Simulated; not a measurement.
Task: Coulomb parameter of the 6d shell of the dubnium ion Db3+ in the model configuration [Rn] 5f14 6d0.5 7s1.5, as a second difference U = [E(n + 0.5) + E(n - 0.5) - 2 E(n)] / (0.5)^2 with all orbitals relaxed. "Bare": the charge of the atom changes with n. "Screened": the 7s shell takes up the change at fixed total charge, which measures U(6d,6d) + U(7s,7s) - 2 U(6d,7s). All-electron calculation, scalar-relativistic Kohn-Sham, PBE, spin-unpolarised, spherical densities, finite nucleus; Fermi nuclear charge, rms radius 5.96 fm (estimated from 0.836 A^(1/3) + 0.57 fm). Program: a radial shooting solver on a logarithmic mesh with Libxc functionals. Estimate both.

Result: U(bare) = 10.605 eV, U(screened by 7s) = 0.395 eV, against the Slater integral F0(6d,6d) = 12.197 eV with frozen orbitals.

Run times: 5 timed runs behind this needed 0.17 to 0.18 s of wall time each (median 0.18 s), on one thread (processor not recorded).
